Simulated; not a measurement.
A set of 12 reactions (redistribution), with CCSD(T)/CBS values in kJ/mol:

| reaction | ΔE |
| --- | --- |
| `C[N](C)[AlH][NH2]` + `[F][Zr]([F])([F])[Br]` → `[NH2][AlH][Br]` + `C[N](C)[Zr]([F])([F])[F]` | -0.7 |
| `CCOB(Cl)Cl` + `N[SiH2]CCl` → `CCOBCl` + `N[SiH2]C(Cl)Cl` | 144.7 |
| `[SiH3]C[O][SnH3]` + `N[SiH2][SiH2]Cl` → `N[SiH2][SnH3]` + `[SiH3]CO[SiH2]Cl` | -112.8 |
| `C[NH][Al]([CH3])[F]` + `O=CB(O)O` → `C[NH][Al]([OH])[F]` + `CB(O)C=O` | -4.0 |
| `B[Se]CC` + `CBS[SiH2]C` → `CC[Se][SiH2]C` + `BSBC` | 22.2 |
| `B[Se]CC` + `C=C([SiH3])C[SiH3]` → `BC(=C)C[SiH3]` + `CC[Se][SiH3]` | 15.7 |
| `C[SiH2][SiH](C)F` + `[SH][Ti]([Cl])([Cl])[Cl]` → `C[SiH2]F` + `C[SiH2][S][Ti]([Cl])([Cl])[Cl]` | -96.4 |
| `[AlH2][SiH2]CS[SiH3]` + `C=NB(C)F` → `CB(F)[SiH2][AlH2]` + `C=NCS[SiH3]` | 175.8 |
| `C[SiH](Cl)Cl` + `F[SiH](F)S[SiH2]Cl` → `C[SiH](Cl)S[SiH2]Cl` + `F[SiH](F)Cl` | -7.6 |
| `CC[SiH2][SiH2]F` + `Cl[SiH2]CI` → `CC[SiH2]I` + `F[SiH2]C[SiH2]Cl` | -161.0 |
| `C[N](C)[Hf]([SeH])([N](C)C)[N](C)C` + `BI` → `C[N](C)[Hf]([I])([N](C)C)[N](C)C` + `B[SeH]` | -83.1 |
| `NBO[SiH2]F` + `CO[SiH](O)S` → `F[SiH2]OBS` + `CO[SiH](N)O` | 45.6 |

Gas-phase electronic energies from the program, PBE0-D4/def2-TZVP geometries. CBS: MP2 limit from def2 TZ/QZ plus the TZ coupled-cluster correction, frozen cores. DFT in def2-TZVPP. def2 core potentials past Kr. For Br, Hf, I, Se, Sn, Ti, Zr outer-core shells are correlated without core-valence functions, which leaves a few kJ/mol of doubt a bond. Scalar relativity is left out up to krypton. One conformer a species, not always the lowest. Close contacts that the SMILES don't draw, and that count in the energies: S···Al 2.52 Å in `[AlH2][SiH2]CS[SiH3]`.

(1) Give the mean, mean absolute and largest difference (level minus CCSD(T)/CBS, kJ/mol) for: PBE-D4, r2SCAN-D4, PBE0-D4, r2SCAN, PBE0, MP2/def2-TZVPP, SCS-MP2/def2-TZVPP, CCSD/def2-TZVPP, HF/def2-QZVPP, MP2/def2-QZVPP, SCS-MP2/def2-QZVPP, HF/CBS(def2), MP2/CBS(def2), CCSD/CBS(def2). (Estimate.)

The largest T1 diagnostic in the set is 0.026, for `[SH][Ti]([Cl])([Cl])[Cl]` (customary mark 0.02).

CCSD(T)/CBS is a level of theory with its own doubt, and the functionals carry their triple-zeta basis error, so these figures describe this set and don't rank the functionals.

Results:

(1) The program gave:
| level | mean | mean absolute | largest |
| --- | --- | --- | --- |
| PBE-D4 | 5.2 | 6.1 | 18.5 |
| r2SCAN-D4 | 2.5 | 3.2 | 9.1 |
| PBE0-D4 | 3.0 | 3.2 | 13.1 |
| r2SCAN | 2.5 | 3.3 | 11.2 |
| PBE0 | 3.2 | 4.0 | 19.9 |
| MP2/def2-TZVPP | -1.9 | 4.5 | -12.8 |
| SCS-MP2/def2-TZVPP | -1.6 | 1.8 | -6.2 |
| CCSD/def2-TZVPP | 0.2 | 2.2 | 7.5 |
| HF/def2-QZVPP | -3.4 | 8.7 | -18.9 |
| MP2/def2-QZVPP | -2.3 | 4.6 | -14.9 |
| SCS-MP2/def2-QZVPP | -2.0 | 2.3 | -8.1 |
| HF/CBS(def2) | -3.3 | 8.7 | -18.9 |
| MP2/CBS(def2) | -2.6 | 5.1 | -16.4 |
| CCSD/CBS(def2) | -0.5 | 1.7 | 4.0 |

Wall-clock times of runs on species here (4 to 30 atoms): PBE-D4/def2-TZVPP single point (47 runs), 0.6 to 13 s each on 2 to 11 threads, plus one NVIDIA H100 GPU for 6 of the runs; r2SCAN-D4/def2-TZVPP single point (47 runs), 1.4 to 38 s each on 2 to 11 threads, plus one NVIDIA H100 GPU for 6 of the runs; CCSD(T)/def2-QZVPP single point (2 runs), 15 s to 3.2 min each on 2 to 4 threads; CCSD(T)/def2-TZVPP single point (47 runs), 1.9 s to 20 min each on 2 to 11 threads, plus one NVIDIA H100 GPU for 8 of the runs. They ran on various AMD EPYC, Arm Neoverse and Intel Xeon processors (where recorded). Some hosts and some GPUs were shared, and the program was a development build.
